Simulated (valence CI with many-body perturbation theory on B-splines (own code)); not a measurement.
**Lr71+: one-electron terms**

Computed by relativistic CI+MBPT: four valence electrons over a frozen Dirac-Fock core [Ar] 3d10, radial functions for each j: 11 s, 11 p, 10 d, 8 f, 5 g, 2 h, with the one-electron correlation potential Σ1 (screened to all orders), the two-electron term Σ2, the three-electron term Σ3, Breit, model QED; selected single and double excitations, second order for the rest, scaled by the run's own slope (own B-spline code, finite nucleus).

The last digits are not significant, and no measured levels were compared; by estimate large intervals hold to a few tenths of a per cent, small ones and those within an open d or f shell to about a per cent. Among the levels kept, up to 620 cm⁻¹ of a level comes from second order outside the variational space, and about a tenth of that is noise between levels of different J, which matters for small intervals.

These are the spectroscopic orbitals of the CI (the correlating ones are not listed), shaped by the core and the other valence electrons. h is the expectation value of the core's Dirac-Fock operator, without the valence repulsion; Σ1 is computed up to l = 3 at one energy for each symmetry, that of its lowest orbital but kept below the first core excitation, so for empty shells it is not the orbital's own correlation shift; Breit and QED include the response of the core.

| Orbital | h (hartree) | Σ1 (cm⁻¹) | Breit (cm⁻¹) | QED (cm⁻¹) | ⟨r⟩ (bohr) |
| --- | --- | --- | --- | --- | --- |
| 4s1/2 | -235.24 | -18391 | 62179 | 46375 | 0.2417 |
| 5s1/2 | -141.53 | -6717 | 27856 | 21573 | 0.4034 |
| 6s1/2 | -94.449 | -3282 | 14549 | 11616 | 0.6077 |
| 7s1/2 | -67.479 | -1878 | 8668 | 6980 | 0.8532 |
| 8s1/2 | -50.602 | -1182 | 5583 | 4519 | 1.140 |
| 9s1/2 | -39.344 | -794 | 3807 | 3092 | 1.469 |
| 4p1/2 | -228.58 | -20414 | 97003 | 8793 | 0.2361 |
| 5p1/2 | -138.25 | -7504 | 43994 | 4106 | 0.4009 |
| 6p1/2 | -92.625 | -3714 | 23018 | 2240 | 0.6074 |
| 7p1/2 | -66.364 | -2139 | 13815 | 1355 | 0.8554 |
| 8p1/2 | -49.871 | -1352 | 8941 | 881 | 1.145 |
| 9p1/2 | -38.841 | -911 | 6118 | 605 | 1.476 |
| 4p3/2 | -206.22 | -14778 | 45115 | 9708 | 0.2637 |
| 5p3/2 | -127.58 | -6041 | 21210 | 4668 | 0.4361 |
| 6p3/2 | -86.713 | -3132 | 13514 | 2599 | 0.6502 |
| 7p3/2 | -62.751 | -1851 | 8247 | 1595 | 0.9058 |
| 8p3/2 | -47.504 | -1190 | 5402 | 1048 | 1.203 |
| 9p3/2 | -37.207 | -812 | 3730 | 725 | 1.542 |
| 4d3/2 | -196.86 | -18274 | 41055 | -1156 | 0.2496 |
| 5d3/2 | -123.04 | -7196 | 19554 | -461 | 0.4263 |
| 6d3/2 | -84.173 | -3692 | 10830 | -231 | 0.6442 |
| 7d3/2 | -61.189 | -2172 | 6632 | -133 | 0.9037 |
| 8d3/2 | -46.476 | -1394 | 4355 | -83.8 | 1.205 |
| 4d5/2 | -192.52 | -16229 | 26561 | 797 | 0.2566 |
| 5d5/2 | -120.89 | -6369 | 12114 | 474 | 0.4348 |
| 6d5/2 | -82.956 | -3270 | 6777 | 291 | 0.6544 |
| 7d5/2 | -60.433 | -1927 | 4110 | 188 | 0.9156 |
| 8d5/2 | -45.975 | -1238 | 2684 | 128 | 1.218 |
| 4f5/2 | -182.96 | -17074 | 19622 | -1424 | 0.2275 |
| 5f5/2 | -116.58 | -5633 | 8277 | -674 | 0.4107 |
| 6f5/2 | -80.598 | -2835 | 4317 | -375 | 0.6342 |
| 7f5/2 | -58.997 | -1674 | 2575 | -231 | 0.8992 |
| 4f7/2 | -181.57 | -15522 | 9678 | -462 | 0.2306 |
| 5f7/2 | -115.82 | -5165 | 4173 | -188 | 0.4144 |
| 6f7/2 | -80.151 | -2624 | 2260 | -97.9 | 0.6385 |
| 7f7/2 | -58.713 | -1559 | 1368 | -57.9 | 0.9042 |
| 5g7/2 | -113.41 |  | 1188 | -201 | 0.3716 |
| 6g7/2 | -78.813 |  | 939 | -134 | 0.5977 |
| 7g7/2 | -57.891 |  | 643 | -90.0 | 0.8656 |
| 5g9/2 | -113.07 |  | 246 | 27.6 | 0.3735 |
| 6g9/2 | -78.61 |  | 197 | 0.4 | 0.5999 |
| 7g9/2 | -57.762 |  | 129 | -4.6 | 0.8680 |
| 6h9/2 | -78.324 |  |  |  | 0.5366 |
| 6h11/2 | -78.193 |  |  |  | 0.5381 |

Among the shells of the start configuration 4s2 4p2, Σ1 is largest in size for 4p1/2, where it is 0.041 % of h.

Lowest root of each symmetry, sizes in configuration state functions:

```
J  Parity  Roots  Reference  Variational  Second order  Change by selected CI (cm⁻¹)  Change by second order (cm⁻¹)
0    even     10         43        19825         50711                        -10070                              0
1    even     13         88        31998        205371                         -8710                            -25
2    even     22        127        31999        346779                         -9237                           -106
3    even     14        108        31999        366167                        -10993                           -141
4    even     10         91        31999        352767                        -15791                           -150
5    even      3         52        31999        304474                         -8778                            -37
0     odd      8         43        22680         74796                         -7926                             -2
1     odd     22        114        31999        279493                         -9119                            -81
2     odd     29        145        31998        416935                         -7947                           -176
3     odd     26        140        31999        455153                        -12887                           -262
4     odd     18        113        31993        453605                        -18327                           -208
5     odd      8         76        31999        353252                        -14042                           -187
6     odd      2         41        26150        227031                        -13724                            -25
```

A run of the calculation behind this took 2.3 min on one thread of Arm Neoverse V2. The host was shared, so the time is rough.
